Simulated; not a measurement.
The structure below was handed to an optimiser as a first guess. C2H10OSi2 (intended: SMILES COC[SiH2][SiH3]), torsions set: C1-O2-C3-Si4 = 180 deg, O2-C3-Si4-Si5 = 180 deg, H6-C1-O2-C3 = -60 deg.

```xyz
15

C      2.4576    -0.1307    -1.3913
O      1.2159     0.5145    -1.2230
C      0.4974    -0.1242    -0.1919
Si    -1.1438     0.7385     0.0216
Si    -2.3001    -0.2579     1.6519
H      3.0624    -0.0921    -0.4579
H      2.3222    -1.1840    -1.7241
H      3.0270     0.3997    -2.1818
H      1.0422    -0.0581     0.7762
H      0.2886    -1.1879    -0.4447
H     -1.9036     0.6658    -1.2350
H     -0.9134     2.1464     0.3772
H     -1.5350    -0.1840     2.9052
H     -2.5240    -1.6670     1.2965
H     -3.5933     0.4210     1.8211
```
Charge 0, spin multiplicity 1.

Question: What does the optimisation end at, by PBE0/def2-TZVP, restricted as run?

Answer: After 8 energy evaluations the energy has fallen by 3.62 kcal/mol and the intended bonds are there. The end point (Cs): minimum. The set torsions now read -180, -180, -61°.

Final geometry:
```xyz
15

C      2.5136    -0.1167    -1.4355
O      1.2669     0.4900    -1.2232
C      0.5284    -0.1352    -0.2021
Si    -1.1312     0.7541     0.0040
Si    -2.3815    -0.2649     1.7054
H      3.1376    -0.0765    -0.5319
H      2.4015    -1.1686    -1.7332
H      3.0129     0.4285    -2.2371
H      1.0793    -0.1151     0.7527
H      0.3512    -1.1977    -0.4368
H     -1.8942     0.6968    -1.2724
H     -0.8968     2.1820     0.3518
H     -1.6536    -0.2099     3.0034
H     -2.6461    -1.6945     1.3838
H     -3.6879     0.4278     1.8710
```

Another start of this set ends 0.35 kcal/mol lower at this level (same bonds; that end against this one: another conformation, O–C–Si–Si torsions 52° against 180°; C1). Bonds are judged by distance (1.2 times the sum of covalent radii, 1.32 for bridging hydrogen, 1.5 where pieces are held stiffly; atoms across a flat four-ring of two O, N, S or halogen bridges, and doubly bridged s-block atoms, are not joined).
